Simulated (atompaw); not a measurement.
## PBEsol PAW (atompaw) dataset for osmium, non-relativistic all-electron reference.

The input file (atompaw 4.2.0.5):

```
Os 76
GGA-PBESOL loggrid 2001 logderivrange -7 5 301
6 6 5 4 0 0
6 0 1
6 1 0
5 2 7
0 0 0
c
c
c
c
v
v
c
c
c
v
v
c
c
v
c
2
2.30 1.70 1.55 1.60
n
n
y
1.25
n
custom rrkj gramschmidtortho gaussian
3 0 vpsmatchnc
1.30
2.30
1.60
2.30
1.95
2.30
PWSCFOUT
UPFDX 0.0125d0 UPFXMIN -7.d0 UPFZMESH 76.d0
END
```

Command:

```bash
atompaw < Os.input > Os.log
```

The program printed (summary file):

```
[... start of the log left out ...]
   Valence                  :     -783.08602048816056

 PAW parameters:
       lmax =            2
         rc =    2.3038682118163556
        irc =         1483
   rc_shape =    1.7044667605570127
    rc_vloc =    1.5592734853199928
    rc_core =    1.6025796354393920
   Vloc: VPS match (norm-conservation) with l= 3;e=   0.0000E+00
   Projector type: RRKJ pseudization + Gram-Schmidt ortho.
   Gaussian compensation charge shape with gausstol =   1.0000E-04

 Number of basis functions     6
 No.   n  nodes  l      Energy         Cp coeff         Occ
  1    5    4    0   -0.5234073E+01  0.1000000E+01  0.2000000E+01
  2    6    5    0   -0.2996094E+00  0.9502638E+00  0.1000000E+01
  3    5    3    1   -0.3281685E+01  0.1000000E+01  0.6000000E+01
  4    6    4    1   -0.6760577E-01 -0.1494138E+00  0.0000000E+00
  5    5    2    2   -0.4115907E+00  0.1000000E+01  0.7000000E+01
  6  999    3    2    0.1250000E+01  0.7057745E+00  0.0000000E+00

 Eigenvalues of overlap operator (in the basis of projectors):
    1       -2.35490511E+07
    2       -3.16112055E+00
    3        2.95645953E-01
    4        4.88264005E+00
    5        5.16386793E+01
    6        2.28559864E+02

The overlap operator has at least one negative eigenvalue!
It might be not positive definite...
Program is stopping.
This probably means that your projectors are too similar
or that your PAW basis is incomplete.
Advice: try to change your input parameters (f.i. : reference energies).
```

The run stopped because the overlap operator built from these waves and projectors is not positive definite.

The run took about 1 s on one core of a shared server CPU.
